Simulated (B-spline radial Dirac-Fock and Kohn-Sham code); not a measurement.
**Ionisation of each subshell: Fm³⁸⁺**

System: the Fm³⁸⁺ ion in the configuration [Kr] 4d10 4f14 5s2; nuclear rms radius 5.8852 fm (A = 257).

These are calculated numbers from a radial atomic solver; the model is ΔSCF Dirac-Fock with Breit, self-energy and vacuum polarisation, finite nucleus, configuration average. Electron correlation is not included. Energies are counted from the vacuum level.

All terms are in eV, carry their sign (relaxation lowers the binding energy) and add up to the binding energy; ⟨r⟩ is the mean radius of the orbital in the initial state.

| subshell | −ε (Koopmans) | relaxation | Breit | self-energy | vacuum polarisation | binding energy | ⟨r⟩ (bohr) |
| --- | --- | --- | --- | --- | --- | --- | --- |
| K (1s) | 144352.3 | -92.91 | -644.57 | -483.90 | 137.65 | 143268.5 | 0.012 |
| L1 (2s) | 29105.5 | -48.42 | -84.19 | -84.18 | 23.46 | 28912.1 | 0.049 |
| L2 (2p1/2) | 28174.2 | -54.76 | -139.47 | -11.30 | 3.77 | 27972.4 | 0.040 |
| L3 (2p3/2) | 22317.1 | -47.02 | -69.22 | -7.91 | -0.65 | 22192.3 | 0.051 |
| M1 (3s) | 8560.2 | -21.47 | -17.91 | -19.88 | 5.59 | 8506.5 | 0.129 |
| M2 (3p1/2) | 8134.1 | -23.18 | -29.66 | -3.24 | 1.00 | 8079.0 | 0.121 |
| M3 (3p3/2) | 6737.4 | -19.24 | -14.04 | -2.22 | -0.21 | 6701.7 | 0.141 |
| M4 (3d3/2) | 6084.1 | -22.89 | -13.12 | 1.11 | -0.24 | 6049.0 | 0.121 |
| M5 (3d5/2) | 5817.0 | -21.63 | -8.94 | 0.46 | -0.22 | 5786.7 | 0.127 |
| N1 (4s) | 3209.0 | -4.92 | -4.96 | -5.59 | 1.58 | 3195.1 | 0.276 |
| N2 (4p1/2) | 3008.9 | -5.21 | -7.99 | -0.84 | 0.28 | 2995.1 | 0.273 |
| N3 (4p3/2) | 2616.3 | -3.76 | -3.55 | -0.57 | -0.07 | 2608.3 | 0.309 |
| N4 (4d3/2) | 2305.1 | -4.22 | -2.98 | 0.33 | -0.08 | 2298.2 | 0.301 |
| N5 (4d5/2) | 2233.9 | -3.80 | -1.91 | 0.15 | -0.07 | 2228.3 | 0.311 |
| N6 (4f5/2) | 1828.1 | -4.76 | -0.96 | 0.31 | -0.06 | 1822.7 | 0.290 |
| N7 (4f7/2) | 1808.2 | -4.52 | -0.45 | 0.24 | -0.06 | 1803.4 | 0.295 |
| O1 (5s) | 1553.4 | -0.53 | -1.73 | -1.87 | 0.53 | 1549.8 | 0.523 |

For the deepest level, K (1s), the Breit terms make up -0.450 % of the binding energy, QED -0.242 % and orbital relaxation -0.065 %.

Spin-orbit splittings: 2p 5780.2 eV, 3p 1377.3 eV, 3d 262.3 eV, 4p 386.8 eV, 4d 69.89 eV, 4f 19.27 eV.

Going to the tabulated ground configuration of the next ion removes an electron from O1 (5s), computed at 1549.8 eV. NIST lists 1550 ± 80 eV as the ionisation energy of this species (theoretical), +0.18 eV from the computed value, within the stated uncertainty.
